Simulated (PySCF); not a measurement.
Field gradients from PBE0/pcSseg-1 densities (PySCF, non-relativistic) at GFN2-xTB geometries, isolated species, one conformer each; χzz is the principal value of largest magnitude, with Q(14N) = 0.02044 b, Q(17O) = −0.0256 b. Where η is near 1, a small change in the tensor can flip the sign of χzz. GFN2-xTB bond lengths can be off by several hundredths of an ångström, more for odd bonds, and the gradients follow them. The small basis limits the accuracy of the gradients.

(1) Rank these 14N sites by the size of the quadrupole coupling, smallest first.
A. N9 (nitrile nitrogen) in `[CH:1]#[C:2][c:3]1[n:4][n:5][s:6][c:7]1[C:8]#[N:9]`
B. N9 (nitrile nitrogen) in `[CH3:1][NH:2][C@@H:3]1[SiH2:4][C@@:5]12[CH2:6][C@H:7]2[C:8]#[N:9]`
C. N7 (imine nitrogen) in `[N:1]#[C:2][CH2:3][Si@H:4]1[CH2:5][CH:6]=[N:7][CH2:8][CH2:9]1`
D. N7 (three-coordinate ring nitrogen) in `[CH3:1][CH2:2][n:3]1[cH:4][c:5]([CH3:6])[n+:7]([CH3:8])[n:9]1`
E. The nitrogen bonded to P and Si of `C=C[P@@](C)(CO)=N[SiH3]`
F. N2 (imine nitrogen) in `[CH2:1]=[N:2][CH:3]([CH2:4][NH2:5])[CH2:6][NH2:7]`

(2) These 17O couplings (χzz in MHz, η) are listed in rising order: (-7.791, 0.32); (9.572, 0.49); (11.59, 0.93). Assign them to: the carbonyl oxygen of `CC(C)[C@@H](C)CC(=O)Cl`; O7 (sulfonyl oxygen) in `[CH2:1]=[CH:2][C@@H:3]([CH3:4])[CH2:5][S:6](=[O:7])(=[O:8])[Cl:9]`; the alcohol oxygen of `C=C[P@@](C)(CO)=N[SiH3]`.

## Answers

(1) D (2.145 MHz), E (2.559 MHz), B (4.533 MHz), A (4.798 MHz), C (5.288 MHz), F (5.751 MHz).

(2) -7.791 MHz, η 0.32: O7 (sulfonyl oxygen) in `[CH2:1]=[CH:2][C@@H:3]([CH3:4])[CH2:5][S:6](=[O:7])(=[O:8])[Cl:9]`; 9.572 MHz, η 0.49: the carbonyl oxygen of `CC(C)[C@@H](C)CC(=O)Cl`; 11.59 MHz, η 0.93: the alcohol oxygen of `C=C[P@@](C)(CO)=N[SiH3]`.

All sites together:

```tsv
nucleus	site	Vzz (au)	η	χzz (MHz)
14N	the nitrogen bonded to P and Si of C=C[P@@](C)(CO)=N[SiH3]	0.533	0.68	2.559
14N	N2 (imine nitrogen) in [CH2:1]=[N:2][CH:3]([CH2:4][NH2:5])[CH2:6][NH2:7]	-1.198	0.46	-5.751
14N	N7 (imine nitrogen) in [N:1]#[C:2][CH2:3][Si@H:4]1[CH2:5][CH:6]=[N:7][CH2:8][CH2:9]1	-1.101	0.29	-5.288
14N	N9 (nitrile nitrogen) in [CH3:1][NH:2][C@@H:3]1[SiH2:4][C@@:5]12[CH2:6][C@H:7]2[C:8]#[N:9]	-0.944	0.14	-4.533
14N	N7 (three-coordinate ring nitrogen) in [CH3:1][CH2:2][n:3]1[cH:4][c:5]([CH3:6])[n+:7]([CH3:8])[n:9]1	-0.447	0.95	-2.145
14N	N9 (nitrile nitrogen) in [CH:1]#[C:2][c:3]1[n:4][n:5][s:6][c:7]1[C:8]#[N:9]	-0.999	0.07	-4.798
17O	the carbonyl oxygen of CC(C)[C@@H](C)CC(=O)Cl	-1.591	0.49	9.572
17O	O7 (sulfonyl oxygen) in [CH2:1]=[CH:2][C@@H:3]([CH3:4])[CH2:5][S:6](=[O:7])(=[O:8])[Cl:9]	1.295	0.32	-7.791
17O	the alcohol oxygen of C=C[P@@](C)(CO)=N[SiH3]	-1.927	0.93	11.59
```

Timing: 8 timed runs behind this (PBE0/pcSseg-1 NMR shielding; inputs of 10 to 22 atoms) took 25 to 70 s of wall time each (median 48 s), on one thread of various Arm Neoverse and Intel Xeon processors (where recorded). Some hosts were shared with other jobs.
